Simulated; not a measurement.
Reaction (formal exchange of groups at the Si–C bond): `C[Si]1(Cl)CN1` + SiH₄ → `[SiH3][Si]1(Cl)CN1` + CH₄

Computed with an electronic-structure code on PBE0-D4/def2-TZVP structures; ΔE is electronic, products minus reactants. CCSD(T)/CBS is the MP2 limit (def2-TZVPP, def2-QZVPP) plus CCSD(T) − MP2 in def2-TZVPP, frozen cores. This one scheme is used for every species. DFT in def2-TZVPP.

`C[Si]1(Cl)CN1`:

Z-matrix (Å, degrees):
```
C
Si 1 1.850
H 1 1.092 2 109.9
H 1 1.092 2 110.8 3 -120.4
H 1 1.092 2 110.4 3 120.0
Cl 2 2.046 1 109.5 3 177.1
C 2 1.820 1 123.4 3 21.4
N 2 1.693 1 123.6 3 -40.3
H 7 1.091 2 118.1 1 -2.1
H 7 1.088 2 124.3 1 151.2
H 8 1.007 2 132.3 1 -2.7
```

SiH₄:

```xyz
5

Si    0.000    0.000    0.000
H    -1.290   -0.304    0.668
H     0.026    1.430   -0.397
H     0.145   -0.851   -1.208
H     1.119   -0.274    0.936
```

`[SiH3][Si]1(Cl)CN1`:

Cartesian coordinates in Å:
```
Si -0.160 1.865 0.859
Si 0.475 -0.078 -0.245
Cl 2.400 0.090 -0.959
C -0.153 -1.786 -0.044
N -0.688 -0.933 -1.152
H -1.503 1.655 1.455
H 0.829 2.165 1.926
H -0.202 2.992 -0.108
H 0.540 -2.579 -0.323
H -0.897 -2.101 0.685
H -0.640 -1.292 -2.093
```

CH₄:

```xyz
5

C     0.000    0.000    0.000
H     0.010   -0.963    0.509
H    -0.900    0.548    0.278
H     0.010   -0.158   -1.078
H     0.880    0.573    0.291
```

```json
{"level": "PBE0-D4", "ΔE (kcal/mol)": "-3.1"}
{"level": "PBE0", "ΔE (kcal/mol)": "-2.8"}
{"level": "MP2/def2-QZVPP", "ΔE (kcal/mol)": "0.0"}
{"level": "SCS-MP2/def2-QZVPP", "ΔE (kcal/mol)": "0.2"}
```

(1) What does CCSD(T)/CBS give? (Estimate.)

Largest T1 diagnostic among the species: 0.012.

Results:

(1) The calculation gave: -1.1 kcal/mol. The listed levels differ from it by -2.0, -1.7, 1.1, 1.3 kcal/mol.

In def2-TZVPP, CCSD(T) changes the Hartree–Fock value by −2.3 kcal/mol (the triples alone add −0.5 kcal/mol) and MP2 changes it by −1.4 kcal/mol. From PBE to PBE0 (25 % exact exchange), in def2-TZVPP and without D4, ΔE moves by +1.3 kcal/mol.

CCSD(T)/CBS has its own doubt, a few kJ/mol and more with outer-core shells, so smaller differences from it don't rank the levels.

Wall times of runs on species here (5 to 11 atoms): PBE0-D4/def2-TZVPP single point (4 runs), 0.25 to 3 s each on 2 to 4 threads; CCSD(T)/def2-QZVPP single point (2 runs), 4.8 to 12 s each on 2 threads; PBE0-D4/def2-TZVP vibrational analysis (3 runs), 1.7 s to 2.6 min each on 2 to 4 threads; PBE0-D4/def2-TZVP relaxation (4 runs), 0.85 to 36 s each on 2 to 4 threads; MP2/def2-QZVPP single point (2 runs), 20 to 21 s each on 4 threads; CCSD(T)/def2-TZVPP single point (4 runs), 0.55 s to 2.1 min each on 2 to 4 threads. They ran on AMD EPYC 7R43 or Intel Xeon Platinum 8488C (where recorded). Some hosts were shared, so the times are rough. The program was a development build.
